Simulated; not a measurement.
Species: Bh4+. Configuration: [Rn] 5f14 6d2.5 7d0.5 (fractional occupations, a model configuration). All-electron calculation, scalar-relativistic Kohn-Sham, exchange-only LDA, spin-polarised, spherical densities, finite nucleus; open shells are filled with parallel spins first (spin-orbit coupling, left out, can overturn this in heavy ions); Fermi nuclear charge, rms radius 5.97 fm (estimated from 0.836 A^(1/3) + 0.57 fm). Program: a radial shooting solver on a logarithmic mesh with Libxc functionals.

Normalised radial functions P(r) = r R(r), r in bohr:

| r | 6s down |
|---|---|
| 0.0004693 | 0.0815 |
| 0.0006462 | 0.0978 |
| 0.0008971 | 0.1162 |
| 0.001235 | 0.1353 |
| 0.001715 | 0.1543 |
| 0.002362 | 0.1696 |
| 0.003279 | 0.1774 |
| 0.004515 | 0.1705 |
| 0.006268 | 0.1400 |
| 0.008632 | 0.0788 |
| 0.01189 | -0.0162 |
| 0.0165 | -0.1358 |
| 0.02272 | -0.2333 |
| 0.03155 | -0.2404 |
| 0.04344 | -0.0917 |
| 0.06031 | 0.1846 |
| 0.08305 | 0.3537 |
| 0.1153 | 0.1376 |
| 0.1588 | -0.3420 |
| 0.2186 | -0.4237 |
| 0.3035 | 0.2374 |
| 0.418 | 0.6814 |
| 0.5802 | -0.0124 |
| 0.7991 | -1.0021 |
| 1.109 | -1.1261 |
| 1.528 | -0.5911 |
| 2.121 | -0.1530 |
| 2.92 | -0.0186 |
| 4.022 | -0.0008 |
| 5.583 | 0.0000 |
| 7.688 | 0.0000 |
| 10.67 | 0.0000 |

6s down: eigenvalue -140.58 eV, 5 radial nodes at r = 0.0113, 0.0488, 0.127, 0.276, 0.578 bohr, <r> = 1.05 bohr, 90 % of the charge inside 1.47 bohr.

Timing: the run behind this took 0.38 s (wall time) on one thread (processor not recorded).
